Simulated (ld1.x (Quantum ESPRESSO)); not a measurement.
# Pseudopotential generation for Zr: TM, PBE, scalar-relativistic.

The input file (ld1.x (Quantum ESPRESSO) 7.5):

```
&input
   title='Zr', zed=40., rel=1, dft='PBE', iswitch=3,
   config='[Kr] 4d2 5s2 5p0',
   nld=3, rlderiv=3.40, eminld=-2.0, emaxld=5.0, deld=0.02
 /
 &inputp
   pseudotype=2, tm=.true., lloc=-2, rcloc=1.95,
   nlcc=.true., new_core_ps=.true., rcore=1.10,
   file_pseudopw='Zr.UPF', file_wfcaegen='ae.wfc', file_wfcncgen='nc.wfc', file_beta='beta', file_chi='chi'
 /
3
5S  1  0   2.00   0.00  1.50  1.50  0.0
5P  2  1   0.00   0.00  3.15  3.15  0.0
4D  3  2   2.00   0.00  2.85  2.85  0.0
 &test
   configts(1)='4d2 5s2 5p0'
 /
```

Command:

```bash
ld1.x < Zr.in > Zr.out
```

The program printed (shortened: banner, matrices, multipoles, cross overlaps and the repeated all-electron block are left out):

```
[... start of the log left out ...]
      Generating local potential from pseudized AE potential:
      Matching radius rcloc =   1.9500
      Enforcing V''(0)=0 (lloc=-2)

      Local pseudo, rcloc= 1.937 Estimated cut-off energy=     8.51 Ry

      Computing core charge for nlcc:

       r > 1.10 : true rho core
      Core charge pseudized with two Bessel functions
      Integrated core pseudo-charge :  11.26

      Wfc   5S  rcut= 1.509  Using Troullier-Martins method

      Wfc   5P  rcut= 3.115  Using Troullier-Martins method

      Wfc   4D  rcut= 2.818  Using Troullier-Martins method

       Warning: n=1, l=0 expected 0 nodes, found 2
       Setting wfc to zero for this iteration
       (This warning will only be printed once per wavefunction)

     ------------------- End of pseudopotential generation -------------------

     Computing logarithmic derivative in   3.42085

       Warning: n=3, l=2 expected 0 nodes, found 1
       Setting wfc to zero for this iteration
       (This warning will only be printed once per wavefunction)

 %%%%%%%%%%%%%%%%%%%%%%%%%%%%%%%%%%%%%%%%%%%%%%%%%%%%%%%%%%%%%%%%%%%%%%%%%%%%%%
     Error in routine run_pseudo (1):
     Errors in PS-KS equation
 %%%%%%%%%%%%%%%%%%%%%%%%%%%%%%%%%%%%%%%%%%%%%%%%%%%%%%%%%%%%%%%%%%%%%%%%%%%%%%

     stopping ...
```

The run stopped because the pseudo-atom solver did not find the valence states with the expected number of nodes, which is the usual sign of a ghost state.

The run took about 1.1 s on one core of a shared server CPU.
